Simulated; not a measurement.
Values are calculated unless marked as measured or tabulated.
Mc, configuration [Rn] 5f14 6d9.5 7s2 7p3.5 (fractional occupations, a model configuration). Level of theory: scalar-relativistic Kohn-Sham, BLYP, spin-polarised, spherical densities, point nucleus; open shells are filled with parallel spins first (spin-orbit coupling, left out, can overturn this in heavy ions) (a radial shooting solver on a logarithmic mesh with Libxc functionals).

Local quantities along the radius. ELF = 1/(1 + alpha^2) is the electron localisation function; alpha = (tau - tau_W)/tau_unif compares the Pauli kinetic energy density with that of the uniform gas (summed over spins). tau is taken from the large components.

```
   r/bohr * ELF (the largest magnitude, 1, reaches the edge; | marks zero)
0.0009797 |                                                      *
 0.001349 |                                                      *
 0.001858 |                                                      *
 0.002559 |                                                      *
 0.003524 |                                                     *
 0.004892 |                                                    *
 0.006736 |                                             *
 0.009277 |                           *
  0.01278 |                 *
  0.01774 |                          *
  0.02442 |                                       *
  0.03363 |                                      *
  0.04632 |                     *
  0.06379 |                       *
  0.08855 |                                     *
   0.1219 |                        *
   0.1679 |                        *
   0.2313 |                                     *
    0.321 |                  *
   0.4421 |                              *
   0.6088 |                               *
   0.8384 |                       *
    1.155 |                             *
    1.603 |                          *
    2.207 |                        *
     3.04 |                            *
    4.186 |                          *
    5.811 |          *
    8.003 |*
    11.02 *
```

On this mesh the ELF has minima near r = 0.013, 0.054, 0.14, 0.38, 0.84, 2.2 bohr, which separate the shells, and maxima near 0.029 (0.76), 0.089 (0.69), 0.23 (0.70), 0.52 (0.65), 1.2 (0.55), 3.6 (0.54).

Self-consistent cycle (total energy in hartree, residual of the potential): 1: -50662.22357, 2e+01; 2: -50664.76790, 1e+01; 3: -50660.44666, 2e+00; 4: -50659.35305, 3e-01; 5: -50659.37809, 2e-02; 6: -50659.38993, 3e-03; 7: -50659.39057, 5e-04; 8: -50659.39066, 3e-04; 9: -50659.39065, 1e-04; 10: -50659.39065, 2e-05; 11: -50659.39066, 9e-07; 12: -50659.39066, 4e-08; 13: -50659.39066, 2e-08.

Cost: the calculation behind this took 0.39 s (wall time) on one thread (processor not recorded).
